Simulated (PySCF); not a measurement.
# (Et2Ga-mu-PH2)2: computed shieldings and shifts

(Et2Ga-mu-PH2)2, C8H24Ga2P2, point group C1.

Geometry:
| atom | x (Å) | y (Å) | z (Å) |
| --- | --- | --- | --- |
| Ga1 | 0.719 | -1.143 | -1.543 |
| C2 | 0.049 | -2.946 | -2.037 |
| C3 | 1.039 | -4.062 | -1.717 |
| C4 | 2.307 | -0.208 | -2.281 |
| C5 | 2.609 | 1.142 | -1.640 |
| P6 | -1.122 | 0.478 | -1.367 |
| Ga7 | -0.929 | 0.829 | 1.058 |
| C8 | 0.014 | 2.545 | 1.398 |
| C9 | 0.597 | 2.635 | 2.805 |
| C10 | -2.571 | 0.181 | 1.968 |
| C11 | -3.790 | 1.061 | 1.709 |
| P12 | 0.766 | -0.940 | 0.914 |
| H13 | -0.910 | -3.121 | -1.520 |
| H14 | -0.187 | -2.934 | -3.115 |
| H15 | 1.992 | -3.930 | -2.255 |
| H16 | 0.652 | -5.058 | -1.988 |
| H17 | 1.284 | -4.094 | -0.642 |
| H18 | 2.147 | -0.092 | -3.367 |
| H19 | 3.172 | -0.886 | -2.177 |
| H20 | 3.494 | 1.632 | -2.080 |
| H21 | 2.801 | 1.049 | -0.558 |
| H22 | 1.767 | 1.846 | -1.752 |
| H23 | -1.019 | 1.636 | -2.179 |
| H24 | -2.379 | -0.011 | -1.806 |
| H25 | 0.807 | 2.671 | 0.642 |
| H26 | -0.704 | 3.365 | 1.222 |
| H27 | 1.317 | 1.824 | 3.000 |
| H28 | -0.185 | 2.558 | 3.578 |
| H29 | 1.129 | 3.586 | 2.980 |
| H30 | -2.355 | 0.126 | 3.049 |
| H31 | -2.766 | -0.856 | 1.647 |
| H32 | -3.632 | 2.093 | 2.061 |
| H33 | -4.024 | 1.125 | 0.633 |
| H34 | -4.696 | 0.684 | 2.213 |
| H35 | 0.450 | -2.138 | 1.604 |
| H36 | 2.018 | -0.645 | 1.510 |

GIAO calculations in PySCF 2.14 on the PBE0-D3(BJ)/def2-SVP structure: isolated species, non-relativistic, equivalent atoms averaged; basis pcSseg-1 (pcSseg-2 on Ga).

Problem. Give the isotropic shieldings (ppm) with PBE0.

Solution. 
| atoms | environment | PBE0 |
| --- | --- | --- |
| Ga1/Ga7 | Ga bonded to 2 C, 2 P | 1419 |
| P6/P12 | phosphorus bonded to 2 Ga, 2 H | 536.7 |
| C3/C5/C9/C11 | carbon bonded to C, 3 H | 172.2 |
| C2/C4/C8/C10 | carbon bonded to C, Ga, 2 H | 178.6 |
| H23/H24/H35/H36 | hydrogen on a phosphorus bonded to 2 Ga | 28.69 |
| H15/H16/H17/H20/H21/H22/H27/H28/H29/H32/H33/H34 | hydrogen on a carbon bonded to C | 30.11 |
| H13/H14/H18/H19/H25/H26/H30/H31 | hydrogen on a carbon bonded to C, Ga | 30.70 |
| HOMO–LUMO gap (eV) | – | 6.03 |

Problem. And the chemical shifts, against references computed in the same way?

Solution. 
```tsv
atoms	nucleus, reference	PBE0
Ga1/Ga7	⁷¹Ga, [Ga(H2O)6]3+	398
P6/P12	³¹P, H3PO4	-226.6
C3/C5/C9/C11	¹³C, TMS	12.2
C2/C4/C8/C10	¹³C, TMS	5.9
H23/H24/H35/H36	¹H, TMS	2.58
H15/H16/H17/H20/H21/H22/H27/H28/H29/H32/H33/H34	¹H, TMS	1.15
H13/H14/H18/H19/H25/H26/H30/H31	¹H, TMS	0.57
```

Relativistic effects, spin–orbit coupling among them, are left out; they matter for Ga and for the light atoms bonded to it. The averaged Ga atoms aren't alike in the static structure (σ from 1410 to 1428 ppm); the average presumes fast exchange among these sites. Experimental scales use liquid or dissolved standards, which lie at an offset from isolated H3PO4.

The PBE0/pcSseg-1 Ga:pcSseg-2 NMR shielding run behind this (36 atoms in its input) took 2.7 min of wall time on 2 threads of Intel Xeon 6975P-C, with a peak memory of 4.1 GiB. The host was shared with other jobs.
